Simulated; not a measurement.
Reactions of C4H8O, SMILES `CC(C)=CO`.

Program: an electronic-structure code. Geometries: PBE0-D4/def2-TZVP. ΔE: electronic, gas phase. CCSD(T)/CBS adds triple-zeta CCSD(T) − MP2 to the extrapolated MP2 energy (def2 sets, frozen cores). This one scheme is used for every species, atoms too. For atomizations the MP2-based limit and the directly extrapolated one differ by several kJ/mol either way, and by 10 to 25 for some Ge, Se and Sn compounds, so smaller differences from it don't rank the levels. Double bonds are as drawn, so ΔE can hold a change between cis and trans. Functionals use def2-TZVPP. Open shells (•) are unrestricted, without spin–orbit coupling. Spin–orbit coupling would lower the free atoms: a little for C, O. def2 core potentials past Kr. Bonds to I are less sure, by a few kJ/mol each and by 10 to 20 or more in all where they break to atoms, as the def2 sets lack core-valence functions. Each species was taken in one conformer, which may not be the lowest.

```csv
reaction,CCSD/CBS(def2) (eV),PBE0-D4 (eV),PBE-D4 (eV),MP2/CBS(def2) (eV)
`CC(C)=CO` → `OC1CCC1`,0.31,0.27,0.38,0.29
`CC(C)=CO` + HI → `C/C(I)=C/O` + CH₄,-0.13,-0.15,-0.22,-0.30
`CC(C)=CO` → 4 C• + 8 H• + O•,53.83,55.00,55.98,55.41
`CC(C)=CO` → `C/C=C/CO`,0.19,0.26,0.27,0.23
`CC(C)=CO` + H₂ → isobutene + H₂O,-1.02,-0.87,-0.78,-0.98
`CC(C)=CO` + H₂S → `C/C(S)=C/O` + CH₄,0.00,-0.06,-0.10,-0.09
`CC(C)=CO` + H₂ → `C/C=C/O` + CH₄,-0.65,-0.63,-0.60,-0.56
`CC(C)=CO` → `CCCC=O`,-0.29,-0.26,-0.25,-0.25
`CC(C)=CO` + `OCCCF` → `COCCCF` + `C/C=C/O`,0.49,0.47,0.45,0.55
`CC(C)=CO` → `C=COCC`,0.40,0.43,0.41,0.46
```

Q: Give the CCSD(T)/CBS values in the same order. (Best estimate.)

A: The calculation gave: 0.33, -0.19, 54.60, 0.20, -0.97, -0.03, -0.61, -0.27, 0.49, 0.41 eV.

Largest T1 diagnostic: 0.012, for `CCCC=O`.

Wall times of runs on species here (2 to 15 atoms): PBE-D4/def2-TZVPP single point (16 runs), 0.1 to 2.8 s each; PBE0-D4/def2-TZVPP single point (16 runs), 0.05 to 3.2 s each; PBE0-D4/def2-TZVP relaxation (16 runs), 0.15 to 31 s each; PBE0-D4/def2-TZVP vibrational analysis (14 runs), 0.15 s to 2.8 min each; CCSD(T)/def2-TZVPP single point (16 runs), 0.1 s to 5 min each. They ran on 2 to 8 threads of various Arm Neoverse and Intel Xeon processors (where recorded). Some hosts were shared, and the program was a development build.
